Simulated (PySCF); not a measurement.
**A survey of ¹⁵N NMR shifts**

Theoretical values (PySCF): GFN2-xTB geometry, NMR shieldings at PBE0/pcSseg-1/GIAO. Isolated molecule, non-relativistic, fast rotation and ring inversion assumed for equivalent nuclei, one conformer.

Shieldings were converted by a linear fit to measured shifts: ¹⁵N (scatter 6.3 ppm rms vs CH3NO2, solution or neat liquid). A few per cent of atoms miss by over 2 rms, more outside the fitted compound classes.

Question: Give the ¹⁵N shifts of `Cc1nnc([SiH3])c(C)c1C#N`, `C/N=C1/CCC1(C)C`, `C=NCC(C)=C(C)C`.

Answer: 
| compound | environment | δ (ppm) |
| --- | --- | --- |
| [CH3:1][c:2]1[n:3][n:4][c:5]([SiH3:6])[c:7]([CH3:8])[c:9]1[C:10]#[N:11] | N4: pyridine-type ring nitrogen | 67.2 |
| [CH3:1][c:2]1[n:3][n:4][c:5]([SiH3:6])[c:7]([CH3:8])[c:9]1[C:10]#[N:11] | N3: pyridine-type ring nitrogen | 14.7 |
| [CH3:1][c:2]1[n:3][n:4][c:5]([SiH3:6])[c:7]([CH3:8])[c:9]1[C:10]#[N:11] | N11: nitrile nitrogen | -78.1 |
| C/N=C1/CCC1(C)C | imine nitrogen | -67.8 |
| C=NCC(C)=C(C)C | imine nitrogen | -17.9 |

Question: Order these by ¹⁵N shift, lowest first.
A. CCNC
B. C#CC#C[SiH2]N(C)C=O
C. C=NC1CCCCC1
D. CCN=C1CCCC1

Answer: A (-345.9 ppm, amine nitrogen), B (-279.5 ppm, amide-type nitrogen), D (-52.6 ppm, imine nitrogen), C (-1.6 ppm, imine nitrogen).

Timing: 7 timed runs behind this (PBE0/pcSseg-1 NMR shielding; inputs of 13 to 21 atoms) took 7.9 to 76 s of wall time each (median 35 s), on one thread of AMD EPYC or Arm Neoverse V2 (where recorded). Some hosts were shared with other jobs, which can slow a run.
